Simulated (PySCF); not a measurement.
C2H6Al2Cl4, singlet, geometry from GFN2-xTB (such geometries of metal compounds can be far from the true shape). Base run: PySCF with PBE/STO-3G.

The PySCF input:
```python
from pyscf import gto, scf, dft

mol = gto.Mole()
mol.atom = '''
    Al    1.28354974   -0.00405151   -0.04293520
    Al   -1.28327650    0.00430630   -0.05042458
    C     0.00687997    1.75758629   -0.39657645
    H     0.87197614    2.30426671    0.01970951
    H    -0.85705231    2.30989658    0.01466463
    H     0.01070645    1.96950739   -1.47152813
    Cl    1.90567531   -0.01135752    1.88696771
    Cl    2.56716234   -0.00392659   -1.61095405
    C    -0.00453054   -1.75539543   -0.40619720
    H    -0.87203976   -2.30432603    0.00202799
    H     0.85698869   -2.30995590    0.00707288
    H    -0.00206167   -1.96144605   -1.48229355
    Cl   -1.91668763    0.00108843    1.87581498
    Cl   -2.55768920    0.01276038   -1.62590713
'''
mol.basis = 'sto-3g'
mol.verbose = 4
mol.build()

mf = dft.RKS(mol)
mf.xc = 'pbe'
mf.kernel()
```

Variants of this job, named by their change:

```tsv
change	ΔE vs base (mEh)	SCF cycles	outcome
base	0.000	9	converged
diis = off (with mf.max_cycle = 100)	-	100	not converged
conv_tol = 1e-11	0.000	10	converged
conv_tol = 1e-12	0.000	15	converged
diis_space = 12	0.000	9	converged
diis = off; damp = 0.6 (with mf.diis_start_cycle = 200; with mf.max_cycle = 150)	0.000	15	converged
conv_tol = 1e-7	0.000	8	converged
solver = newton	0.000	-	converged
conv_tol_grad = 1e-7	0.000	10	converged
init_guess = atom	0.000	9	converged
damp = 0.5; diis_start_cycle = 5	0.000	9	converged
level_shift = 0.5 (with mf.max_cycle = 100)	0.000	17	converged
level_shift = 0.3 (with mf.max_cycle = 100)	0.000	12	converged
```
